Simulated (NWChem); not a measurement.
System: GaH5SO; SMILES of its parts S.[OH][GaH2]

Input file for NWChem:

```
start job
memory heap 200 mb stack 900 mb global 1100 mb
geometry units angstroms
  Ga     0.611746     0.358387    -0.217237
  H      1.523833     0.619730     0.998901
  H      1.152866    -0.304897    -1.501321
  O     -0.788039     1.382470    -0.390675
  H     -0.970908     2.267883    -0.685237
  S     -0.890996    -1.493473     0.672468
  H     -1.491789    -0.552928     1.399218
  H     -1.677185    -1.254234    -0.375977
end
basis spherical
  * library def2-svp
end
dft
  xc pbe0
  iterations 150
end
driver
  maxiter 120
end
task dft optimize
task dft freq
```

Excerpt of the output:

```
             Northwest Computational Chemistry Package (NWChem) 7.3.0
             --------------------------------------------------------

 C1  symmetry detected

                             Geometry "geometry" -> ""
                             -------------------------

 Output coordinates in angstroms (scale by  1.889725989 to convert to a.u.)

  No.       Tag          Charge          X              Y              Z
 ---- ---------------- ---------- -------------- -------------- --------------
    1 Ga                  31.0000     0.39120868     0.69201365     0.00078179
    2 H                    1.0000     1.12559015     0.88685394     1.34313629
    3 H                    1.0000     1.12014207     0.86683495    -1.34818888
    4 O                    8.0000    -1.33435880     0.93826820     0.00020902
    5 H                    1.0000    -1.93226584     1.67763962     0.00125831
    6 S                   16.0000     0.00166212    -1.82342673     0.00345386
    7 H                    1.0000    -0.93930567    -1.60027483     0.91916426
    8 H                    1.0000    -0.85335345    -1.61479488    -0.99653938

 Effective nuclear repulsion energy (a.u.)     272.2582771962

                                Z-matrix (autoz)
                                --------

 Units are Angstrom for bonds and degrees for angles

[...]

      ----------------------
      Optimization converged
      ----------------------

  Step       Energy      Delta E   Gmax     Grms     Xrms     Xmax
  ---- ---------------- -------- -------- -------- -------- --------
@   38   -2400.38212241 -1.8D-07  0.00004  0.00002  0.00070  0.00174
                                     ok       ok       ok       ok

                                Z-matrix (autoz)
                                --------

 Units are Angstrom for bonds and degrees for angles

[...]

 Rotational Constants
 --------------------
 A=   0.296612 cm-1  (  0.426749 K)
 B=   0.091395 cm-1  (  0.131493 K)
 C=   0.073756 cm-1  (  0.106116 K)

 Temperature                      =   298.15K
 frequency scaling parameter      =   1.0000

 Zero-Point correction to Energy  =   28.256 kcal/mol  (  0.045030 au)
 Thermal correction to Energy     =   32.500 kcal/mol  (  0.051791 au)
 Thermal correction to Enthalpy   =   33.092 kcal/mol  (  0.052735 au)

 Total Entropy                    =   80.854 cal/mol-K
   - Translational                =   40.291 cal/mol-K (mol. weight = 121.9318)
   - Rotational                   =   26.181 cal/mol-K (symmetry #  =        1)
   - Vibrational                  =   14.382 cal/mol-K

 Cv (constant volume heat capacity) =   22.304 cal/mol-K
   - Translational                  =    2.979 cal/mol-K
   - Rotational                     =    2.979 cal/mol-K
   - Vibrational                    =   16.345 cal/mol-K

[normal modes left out]

 ----------------------------------------------------------------------------
 Normal Eigenvalue ||           Projected Infra Red Intensities
  Mode   [cm**-1]  || [atomic units] [(debye/angs)**2] [(KM/mol)] [arbitrary]
 ------ ---------- || -------------- ----------------- ---------- -----------
    1       -0.000 ||    0.000153           0.004         0.149       0.027
    2       -0.000 ||    0.000158           0.004         0.154       0.028
    3       -0.000 ||    0.000381           0.009         0.372       0.068
    4       -0.000 ||    0.000231           0.005         0.226       0.042
    5       -0.000 ||    0.000267           0.006         0.260       0.048
    6        0.000 ||    0.000077           0.002         0.075       0.014
    7      101.571 ||    0.030147           0.696        29.389       5.413
    8      141.024 ||    0.025532           0.589        24.890       4.584
    9      198.378 ||    0.024371           0.562        23.758       4.376
   10      305.618 ||    0.032584           0.752        31.764       5.850
   11      352.966 ||    0.023284           0.537        22.699       4.181
   12      417.138 ||    0.107185           2.473       104.489      19.244
   13      486.317 ||    0.024853           0.573        24.228       4.462
   14      499.863 ||    0.053629           1.237        52.280       9.629
   15      643.031 ||    0.162889           3.758       158.792      29.246
   16      662.805 ||    0.165037           3.808       160.886      29.631
   17      744.148 ||    0.100972           2.329        98.432      18.129
   18      812.830 ||    0.110623           2.552       107.841      19.862
   19     1198.996 ||    0.000011           0.000         0.011       0.002
   20     1969.515 ||    0.182095           4.201       177.516      32.694
   21     1989.659 ||    0.162464           3.748       158.378      29.170
   22     2607.730 ||    0.067644           1.561        65.942      12.145
   23     2729.417 ||    0.006864           0.158         6.692       1.232
   24     3914.137 ||    0.055266           1.275        53.876       9.923
 ----------------------------------------------------------------------------
```

Level: PBE0/def2-SVP.
